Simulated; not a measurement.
Calculated with an electronic-structure code (gas phase, PBE0-D4/def2-TZVP geometries, no zero-point term in ΔE). CCSD(T)/CBS adds triple-zeta CCSD(T) − MP2 to the extrapolated MP2 energy (def2 sets, frozen cores). DFT in def2-TZVPP. B3LYP here is the variant with VWN-RPA as its local correlation; programs differ in this. Each species was taken in one conformer, which may not be the lowest.

Consider the formal exchange of groups at the Si–C bond: `C[SiH2]C(C)S` + `CBNC` → `CBN[SiH2]C` + `CC(C)S`.

`C[SiH2]C(C)S`:

Cartesian coordinates in Å:
```
C 1.630 1.029 0.481
Si -0.119 1.173 -0.155
C -1.009 -0.492 -0.134
C -0.270 -1.569 -0.918
S -1.180 -1.080 1.585
H 1.638 0.585 1.478
H 2.239 0.407 -0.179
H 2.098 2.014 0.537
H -0.905 2.122 0.684
H -0.118 1.690 -1.556
H -2.013 -0.373 -0.552
H -0.164 -1.271 -1.964
H -0.808 -2.520 -0.892
H 0.730 -1.742 -0.512
H -1.747 0.026 2.096
```

`CBNC`:

Cartesian coordinates in Å:
```
C 1.126 -0.197 1.638
B 0.675 -0.140 0.136
N -0.639 0.130 -0.226
C -1.174 0.209 -1.563
H 0.321 -0.011 2.356
H 1.920 0.533 1.828
H 1.564 -1.174 1.870
H 1.458 -0.328 -0.758
H -1.322 0.293 0.499
H -0.372 0.021 -2.277
H -1.961 -0.533 -1.730
H -1.593 1.198 -1.774
```

`CBN[SiH2]C`:

Cartesian coordinates in Å:
```
C -1.568 0.812 -0.981
B -1.555 -0.631 -0.365
N -0.582 -1.061 0.554
Si 0.772 -0.158 1.193
C 2.089 0.149 -0.089
H -2.555 1.269 -0.851
H -0.823 1.504 -0.579
H -1.417 0.749 -2.065
H -2.404 -1.422 -0.688
H -0.668 -2.011 0.883
H 0.300 1.139 1.746
H 1.322 -0.977 2.308
H 1.690 0.727 -0.926
H 2.924 0.707 0.342
H 2.475 -0.795 -0.482
```

`CC(C)S`:

```xyz
12

C     0.691    0.887   -0.710
C     0.273   -0.453   -0.135
C    -0.349   -0.321    1.243
S    -0.802   -1.378   -1.279
H     1.156    0.771   -1.690
H    -0.176    1.544   -0.824
H     1.401    1.385   -0.043
H     1.152   -1.103   -0.068
H     0.349    0.163    1.933
H    -1.253    0.294    1.199
H    -0.623   -1.294    1.650
H    -1.817   -0.497   -1.275
```

```json
{"level": "r2SCAN-D4", "ΔE (kJ/mol)": "-86.5", "difference from CCSD(T)/CBS": "3.1"}
{"level": "B3LYP-D4", "ΔE (kJ/mol)": "-84.4", "difference from CCSD(T)/CBS": "5.2"}
{"level": "ωB97M-V", "ΔE (kJ/mol)": "-87.0", "difference from CCSD(T)/CBS": "2.6"}
{"level": "B2PLYP", "ΔE (kJ/mol)": "-88.1", "difference from CCSD(T)/CBS": "1.5"}
{"level": "r2SCAN", "ΔE (kJ/mol)": "-86.5", "difference from CCSD(T)/CBS": "3.1"}
{"level": "PBE0", "ΔE (kJ/mol)": "-81.0", "difference from CCSD(T)/CBS": "8.6"}
{"level": "B3LYP", "ΔE (kJ/mol)": "-84.8", "difference from CCSD(T)/CBS": "4.8"}
{"level": "HF/def2-TZVPP", "ΔE (kJ/mol)": "-98.3", "difference from CCSD(T)/CBS": "-8.7"}
{"level": "HF/def2-QZVPP", "ΔE (kJ/mol)": "-99.0", "difference from CCSD(T)/CBS": "-9.4"}
{"level": "MP2/CBS(def2)", "ΔE (kJ/mol)": "-92.9", "difference from CCSD(T)/CBS": "-3.3"}
{"level": "CCSD(T)/CBS", "ΔE (kJ/mol)": "-89.6", "difference from CCSD(T)/CBS": "0"}
```

Largest T1 diagnostic among the species: 0.011.

From PBE to PBE0 (25 % exact exchange), in def2-TZVPP and without D4, ΔE moves by −5.2 kJ/mol. In def2-TZVPP, CCSD(T) changes the Hartree–Fock value by +9.8 kJ/mol (the triples alone add +1.6 kJ/mol) and MP2 changes it by +6.5 kJ/mol.

CCSD(T)/CBS has its own doubt, a few kJ/mol and more with outer-core shells, so smaller differences from it don't rank the levels.

Wall times of runs on species here (12 to 15 atoms): PBE0-D4/def2-TZVPP single point (4 runs), 1.8 to 3.4 s each on 2 to 4 threads, plus one NVIDIA H100 GPU for one of the runs; B3LYP-D4/def2-TZVPP single point (4 runs), 2.8 to 6 s each on 2 to 4 threads, plus one NVIDIA H100 GPU for one of the runs; wB97M-V/def2-TZVPP single point (4 runs), 6 to 15 s each on 2 to 4 threads, plus one NVIDIA H100 GPU for one of the runs; PBE0-D4/def2-TZVP relaxation (4 runs), 10 to 34 s each on 2 to 4 threads, plus one NVIDIA H100 GPU for one of the runs; MP2/def2-QZVPP single point (4 runs), 6 to 33 s each on 2 to 4 threads, plus one NVIDIA H100 GPU for one of the runs; PBE0-D4/def2-TZVP vibrational analysis (3 runs), 93 s to 3.6 min each on 2 to 4 threads. They ran on AMD EPYC 7R13 or Arm Neoverse V2 (where recorded). Some hosts and some GPUs were shared, so the times are rough. The program was a development build.
